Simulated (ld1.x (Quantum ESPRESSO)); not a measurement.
**einsteinium (Es): PAW pseudisation with PBE, scalar-relativistic reference atom.**

Input for ld1.x (Quantum ESPRESSO) 7.5:

```
&input
   title='Es', zed=99., rel=1, dft='PBE', iswitch=3,
   config='[Rn] 5f11 6d0 7s2 7p0',
   nld=4, rlderiv=4.60, eminld=-6.0, emaxld=5.0, deld=0.02
 /
 &inputp
   pseudotype=3, lpaw=.true., tm=.true., lloc=-1, rcloc=2.40,
   nlcc=.true., new_core_ps=.true.,
   which_augfun='BESSEL', rmatch_augfun=1.25,
   file_pseudopw='Es.UPF', file_wfcaegen='ae.wfc', file_wfcncgen='nc.wfc', file_beta='beta', file_chi='chi', file_wfcusgen='us.wfc'
 /
8
6S  1  0   2.00   0.00  1.75  2.00  0.0
7S  2  0   2.00   0.00  1.75  2.00  0.0
6P  2  1   6.00   0.00  2.35  2.60  0.0
7P  3  1   0.00   0.00  2.35  2.60  0.0
6D  3  2   0.00   0.00  3.50  4.25  0.0
6D  3  2   0.00   0.55  3.50  4.25  0.0
5F  4  3  11.00   0.00  1.40  1.55  0.0
5F  4  3   0.00   0.20  1.40  1.55  0.0
 &test
   configts(1)='5f11 6s2 6p6 6d0 7s2 7p0'
 /
```

Command:

```bash
ld1.x < Es.in > Es.out
```

Output (shortened: banner, matrices, multipoles, cross overlaps and the repeated all-electron block are left out):

```
Program LD1 v.7.5
     --------------------------- All-electron run ----------------------------

     Es
     scalar relativistic calculation

     atomic number is 99.00
     dft =PBE   lsd =0 sic =0 latt =0  beta=0.20 tr2=1.0E-14
     Exchange-correlation= PBE
                           (   1   4   3   4   0   0   0)
     mesh =1297 r(mesh) =  99.97100 a.u. xmin = -7.00 dx = 0.01250
     1 Ry =  13.60569312 eV, c = 137.03599908

     n l     nl                  e(Ry)          e(Ha)          e(eV)
     1 0     1S 1( 2.00)    -10243.9417     -5121.9708   -139375.9267
     2 0     2S 1( 2.00)     -1971.1816      -985.5908    -26819.2914
     2 1     2P 1( 6.00)     -1587.6325      -793.8162    -21600.8400
     3 0     3S 1( 2.00)      -509.0104      -254.5052     -6925.4399
     3 1     3P 1( 6.00)      -404.4686      -202.2343     -5503.0753
     4 0     4S 1( 2.00)      -135.0118       -67.5059     -1836.9285
     4 1     4P 1( 6.00)      -101.0202       -50.5101     -1374.4492
     3 2     3D 1(10.00)      -324.7246      -162.3623     -4418.1031
     5 0     5S 1( 2.00)       -30.8437       -15.4219      -419.6504
     5 1     5P 1( 6.00)       -19.9996        -9.9998      -272.1089
     4 2     4D 1(10.00)       -70.6453       -35.3227      -961.1785
     6 0     6S 1( 2.00)        -4.2750        -2.1375       -58.1641
     5 2     5D 1(10.00)        -9.6629        -4.8315      -131.4707
     4 3     4F 1(14.00)       -39.7302       -19.8651      -540.5564
     6 1     6P 1( 6.00)        -1.8027        -0.9013       -24.5268
     5 3     5F 1(11.00)        -0.3329        -0.1664        -4.5288
     6 2     6D 1( 0.00)        -0.0460        -0.0230        -0.6255
     7 0     7S 1( 2.00)        -0.2946        -0.1473        -4.0081
     7 1     7P 1( 0.00)        -0.0625        -0.0313        -0.8505

     final scf error:  9.6E-17 reached in  34 iterations

     Etot =  -67662.049794 Ry,  -33831.024897 Ha, -920589.085576 eV

     Ekin =   82665.426439 Ry,   41332.713219 Ha, 1124720.424006 eV
     Encl = -174153.925354 Ry,  -87076.962677 Ha,-2369484.864536 eV
     Eh   =   24907.529813 Ry,   12453.764907 Ha,  338884.207089 eV
     Exc  =   -1081.080692 Ry,    -540.540346 Ha,  -14708.852134 eV

     normalization and overlap integrals

     s(1S/1S) =  1.000000  <r> =   0.0122  <r2> =    0.0002  r(max) =   0.0070
     s(2S/2S) =  1.000000  <r> =   0.0510  <r2> =    0.0031  r(max) =   0.0431
     s(2P/2P) =  1.000000  <r> =   0.0487  <r2> =    0.0029  r(max) =   0.0375
     s(3S/3S) =  1.000000  <r> =   0.1320  <r2> =    0.0200  r(max) =   0.1215
     s(3P/3P) =  1.000000  <r> =   0.1382  <r2> =    0.0222  r(max) =   0.1262
     s(4S/4S) =  1.000000  <r> =   0.2837  <r2> =    0.0908  r(max) =   0.2705
     s(4P/4P) =  1.000000  <r> =   0.3093  <r2> =    0.1086  r(max) =   0.2952
     s(3D/3D) =  1.000000  <r> =   0.1262  <r2> =    0.0186  r(max) =   0.1046
     s(5S/5S) =  1.000000  <r> =   0.5772  <r2> =    0.3723  r(max) =   0.5515
     s(5P/5P) =  1.000000  <r> =   0.6550  <r2> =    0.4814  r(max) =   0.6172
     s(4D/4D) =  1.000000  <r> =   0.3197  <r2> =    0.1175  r(max) =   0.2952
     s(6S/6S) =  1.000000  <r> =   1.2754  <r2> =    1.8199  r(max) =   1.1675
     s(5D/5D) =  1.000000  <r> =   0.7579  <r2> =    0.6523  r(max) =   0.6907
     s(4F/4F) =  1.000000  <r> =   0.3100  <r2> =    0.1117  r(max) =   0.2541
     s(6P/6P) =  1.000000  <r> =   1.6346  <r2> =    3.0247  r(max) =   1.4260
     s(5F/5F) =  1.000000  <r> =   1.1614  <r2> =    1.7071  r(max) =   0.8436
     s(6D/6D) =  1.000000  <r> =   4.1353  <r2> =   22.4206  r(max) =   2.4409
     s(7S/7S) =  1.000000  <r> =   3.8941  <r2> =   17.3128  r(max) =   3.2540
     s(7P/7P) =  1.000000  <r> =   6.4062  <r2> =   47.7518  r(max) =   5.1033

     ------------------------ End of All-electron run ------------------------

     --------------------- Generating PAW atomic setup --------------------

      Generating local potential from pseudized AE potential:
      Matching radius rcloc =   2.4000

      Local pseudo, rcloc= 2.411 Estimated cut-off energy=     4.34 Ry

      Computing core charge for nlcc:

       r > 0.83 : true rho core
      Core charge pseudized with two Bessel functions
      Integrated core pseudo-charge :  31.22
      Wfc-us  6S rcutus= 2.024  Estimated cut-off energy=    13.57 Ry
      Wfc-us  7S rcutus= 2.024  Estimated cut-off energy=    27.02 Ry
      Wfc-us  6P rcutus= 2.598  Estimated cut-off energy=    12.70 Ry
      Wfc-us  7P rcutus= 2.598  Estimated cut-off energy=    23.35 Ry
      Wfc-us  6D rcutus= 4.284  Estimated cut-off energy=     6.21 Ry
      Wfc-us  6D rcutus= 4.284  Estimated cut-off energy=    11.60 Ry
      Wfc-us  5F rcutus= 1.537  Estimated cut-off energy=    67.35 Ry
      Wfc-us  5F rcutus= 1.537  Estimated cut-off energy=    71.80 Ry

     Required augmentation: BESSEL   radius:    1.250000
     Suggested rho cutoff for augmentation:  97.62 Ry

     Estimated PAW energy =-1325.669962 Ryd

     ------------------- End of pseudopotential generation -------------------

     Computing logarithmic derivative in   4.58894
     Computing logarithmic derivative in   4.58894
     Computing the partial wave expansion
     R is outside the sphere for l=    0 j= 0.00
     R is outside the sphere for l=    0 j= 0.00
     R is outside the sphere for l=    1 j= 0.00
     R is outside the sphere for l=    1 j= 0.00
     R is outside the sphere for l=    2 j= 0.00
     R is outside the sphere for l=    2 j= 0.00
     R is outside the sphere for l=    3 j= 0.00
     R is outside the sphere for l=    3 j= 0.00

     ---------------------- Testing the pseudopotential ----------------------

     Es
     scalar relativistic calculation

     atomic number is 99.00   valence charge is 21.00
     dft = SLA  PW   PBX  PBC   lsd =0 sic =0 latt =0  beta=0.20 tr2=1.0E-14
     mesh =1297 r(mesh) =  99.97100 xmin = -7.00 dx = 0.01250

     n l     nl             e AE (Ry)        e PS (Ry)    De AE-PS (Ry)
     4 3     5F   1(11.00)       -0.33286       -0.33281       -0.00005
     1 0     6S   1( 2.00)       -4.27498       -4.27495       -0.00003
     2 1     6P   1( 6.00)       -1.80269       -1.80266       -0.00003
     3 2     6D   1( 0.00)       -0.04597       -0.04601        0.00004
     2 0     7S   1( 2.00)       -0.29459       -0.29459       -0.00001
     3 1     7P   1( 0.00)       -0.06251       -0.06251       -0.00000

     eps = 5.8E-16  iter = 13

     Etot =  -67662.049794 Ry,  -33831.024897 Ha, -920589.085576 eV
     Etotps = -1325.669956 Ry,    -662.834978 Ha,  -18036.658603 eV

     Ekin =     576.623292 Ry,     288.311646 Ha,    7845.359561 eV
     Encl =   -1092.815572 Ry,    -546.407786 Ha,  -14868.513318 eV
     Ehrt =     271.603283 Ry,     135.801641 Ha,    3695.350913 eV
     Ecxc =   -1081.080958 Ry,    -540.540479 Ha,  -14708.855759 eV
     (Ecc =    -111.717998 Ry,     -55.858999 Ha,   -1520.000796 eV)

     ---------------------- End of pseudopotential test ----------------------
```

The ghost test of this file was not conclusive. Its overlap operator is not positive definite in a basis up to 400 Ry (lowest eigenvalue s -0.02, p -0.62, d -7.74), so the file is unfit for use: the generalised eigenproblem breaks down once the basis is large enough, and its test numbers describe a broken file.

Generation and configuration tests took about 2.4 s on one core of a shared server CPU.

Transferability test of the new file with ld1.x, input:

```
&input
   title='Es', zed=99., rel=1, dft='PBE', iswitch=2,
   config='[Rn] 5f11 6d0 7s2 7p0'
 /
 &test
   file_pseudo='Es.UPF', nconf=8,
   configts(1)='5f11 6s2 6p6 6d0 7s2 7p0',
   configts(2)='5f11 6s2 6p6 6d0 7s1 7p0',
   configts(3)='5f11 6s2 6p6 6d0 7s0 7p0',
   configts(4)='5f10 6s2 6p6 6d0 7s0 7p0',
   configts(5)='5f11 6s2 6p6 6d0 7s0 7p2',
   configts(6)='5f12 6s2 6p6 6d0 7s0 7p0',
   configts(7)='5f11 6s2 6p6 6d0 7s0 7p1',
   configts(8)='5f11 6s2 6p6 6d1 7s0 7p0'
 /
```

```bash
ld1.x < Es.test.in > Es.test.out
```

Pseudopotential blocks of its output, shortened (energy terms left out; the distinct warnings before each block abridged to one line each):

```
     ---------------------- Testing the pseudopotential ----------------------

     n l     nl             e AE (Ry)        e PS (Ry)    De AE-PS (Ry)
     4 3     5F   1(11.00)       -0.33286       -0.33281       -0.00005
     1 0     6S   1( 2.00)       -4.27498       -4.27495       -0.00003
     2 1     6P   1( 6.00)       -1.80269       -1.80266       -0.00003
     3 2     6D   1( 0.00)       -0.04597       -0.04601        0.00004
     2 0     7S   1( 2.00)       -0.29459       -0.29459       -0.00001
     3 1     7P   1( 0.00)       -0.06251       -0.06251       -0.00000

     eps = 5.7E-16  iter = 13

     Etot =  -67662.049794 Ry,  -33831.024897 Ha, -920589.085576 eV
     Etotps = -1325.669956 Ry,    -662.834978 Ha,  -18036.658603 eV

     ---------------------- End of pseudopotential test ----------------------

          Warning: n=3, l=2 expected 0 nodes, found 1
     ---------------------- Testing the pseudopotential ----------------------

     n l     nl             e AE (Ry)        e PS (Ry)    De AE-PS (Ry)
     4 3     5F   1(11.00)       -0.82727       -0.82727       -0.00001
     1 0     6S   1( 2.00)       -4.77282       -4.77293        0.00011
     2 1     6P   1( 6.00)       -2.29937       -2.29942        0.00004
     3 2     6D   1( 0.00)       -0.46540       -0.48705        0.02165  !
     2 0     7S   1( 1.00)       -0.69528       -0.69529        0.00002
     3 1     7P   1( 0.00)       -0.37707       -0.37724        0.00017

     eps = 1.2E-16  iter = 16

     Etot =  -67661.560071 Ry,  -33830.780036 Ha, -920582.422552 eV
     Etotps = -1325.179825 Ry,    -662.589912 Ha,  -18029.990029 eV
     dEtot_ae =       0.489723 Ry
     dEtot_ps =       0.490131 Ry,   Delta E=      -0.000408 Ry

     ---------------------- End of pseudopotential test ----------------------

          ---------------------- Testing the pseudopotential ----------------------

     n l     nl             e AE (Ry)        e PS (Ry)    De AE-PS (Ry)
     4 3     5F   1(11.00)       -1.39829       -1.39783       -0.00046
     1 0     6S   1( 2.00)       -5.34865       -5.34875        0.00010
     2 1     6P   1( 6.00)       -2.87031       -2.87041        0.00010
     3 2     6D   1( 0.00)       -0.96080       -0.96080        0.00000
     2 0     7S   1( 0.00)       -1.14456       -1.14463        0.00008
     3 1     7P   1( 0.00)       -0.73333       -0.73464        0.00131

     eps = 1.9E-15  iter = 18

     Etot =  -67660.642798 Ry,  -33830.321399 Ha, -920569.942416 eV
     Etotps = -1324.261859 Ry,    -662.130930 Ha,  -18017.500472 eV
     dEtot_ae =       1.406996 Ry
     dEtot_ps =       1.408097 Ry,   Delta E=      -0.001100 Ry

     ---------------------- End of pseudopotential test ----------------------
```

The test run then stopped with an error in new_paw_hamiltonian: “negative rho”.
